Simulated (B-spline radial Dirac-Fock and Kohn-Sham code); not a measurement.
# Photoemission from Ts at 4610 eV, detector at θ = 30°, φ = 0°

System: the free tennessine atom in the configuration [Rn] 5f14 6d10 7s2 7p5 (predicted ground configuration). Method: Dirac-Hartree-Slater photoionisation with a Latter tail; cross sections with all multipoles, angular parameters from the dipole term and its interference with E2. Computed with a radial atomic solver. Thresholds are orbital energies of the model. For linearly polarised light dσ/dΩ = σ/(4π) [1 + β P₂(cos θ) + (δ + γ cos²θ) sin θ cos φ], with θ from the polarisation vector and φ the angle between the beam and the projection of the electron momentum on the plane normal to the polarisation. The dipole factor is 1 + βP₂ and the non-dipole term is the rest of the bracket. Open shells are filled statistically over j.

| subshell | threshold (eV) | σ (kb) | β | γ | δ | dipole factor | non-dipole term | dσ/dΩ (kb/sr) |
| --- | --- | --- | --- | --- | --- | --- | --- | --- |
| 4s | 3621.2 | 6.36 | 0.29 | 1.18 | 0.035 | 1.178 | +0.460 | 0.829 |
| 4p1/2 | 3371.8 | 3.94 | 0.47 | 1.77 | 0.034 | 1.297 | +0.680 | 0.621 |
| 4p3/2 | 2368.2 | 31.0 | 0.94 | 0.40 | 0.009 | 1.587 | +0.155 | 4.29 |
| 4d3/2 | 1965.0 | 42.6 | 0.89 | -0.04 | 0.013 | 1.554 | -0.010 | 5.23 |
| 4d5/2 | 1811.0 | 59.5 | 1.29 | -0.07 | 0.012 | 1.806 | -0.019 | 8.46 |
| 4f5/2 | 1282.8 | 43.3 | 1.08 | 0.32 | 0.120 | 1.675 | +0.181 | 6.39 |
| 4f7/2 | 1236.5 | 52.4 | 1.07 | 0.37 | 0.123 | 1.669 | +0.200 | 7.80 |
| 5s | 999.2 | 2.47 | 0.65 | 1.22 | 0.005 | 1.408 | +0.458 | 0.367 |
| 5p1/2 | 882.1 | 1.94 | 1.25 | 1.33 | -0.097 | 1.781 | +0.451 | 0.345 |
| 5p3/2 | 583.6 | 9.85 | 1.21 | 0.22 | -0.019 | 1.754 | +0.072 | 1.43 |
| 5d3/2 | 408.6 | 11.1 | 1.14 | -0.05 | 0.019 | 1.711 | -0.007 | 1.50 |
| 5d5/2 | 367.6 | 15.1 | 1.44 | 0.00 | 0.016 | 1.902 | +0.007 | 2.29 |
| 5f5/2 | 156.8 | 8.29 | 1.17 | 0.46 | 0.113 | 1.729 | +0.231 | 1.29 |
| 5f7/2 | 147.3 | 10.0 | 1.13 | 0.51 | 0.115 | 1.709 | +0.249 | 1.56 |
| 6s | 213.8 | 0.704 | 0.72 | 1.15 | 0.000 | 1.449 | +0.430 | 0.105 |
| 6p1/2 | 167.7 | 0.539 | 1.36 | 1.11 | -0.092 | 1.850 | +0.370 | 0.0952 |
| 6p3/2 | 96.38 | 2.26 | 1.26 | 0.18 | -0.021 | 1.786 | +0.057 | 0.331 |
| 6d3/2 | 39.89 | 1.85 | 1.18 | -0.04 | 0.021 | 1.740 | -0.003 | 0.256 |
| 6d5/2 | 33.14 | 2.41 | 1.47 | 0.02 | 0.016 | 1.918 | +0.016 | 0.370 |
| 7s | 27.54 | 0.129 | 0.74 | 1.13 | -0.001 | 1.460 | +0.424 | 0.0193 |
| 7p1/2 | 15.50 | 0.0655 | 1.38 | 1.06 | -0.090 | 1.863 | +0.354 | 0.0116 |
| 7p3/2 | 6.77 | 0.183 | 1.27 | 0.17 | -0.021 | 1.791 | +0.054 | 0.0269 |
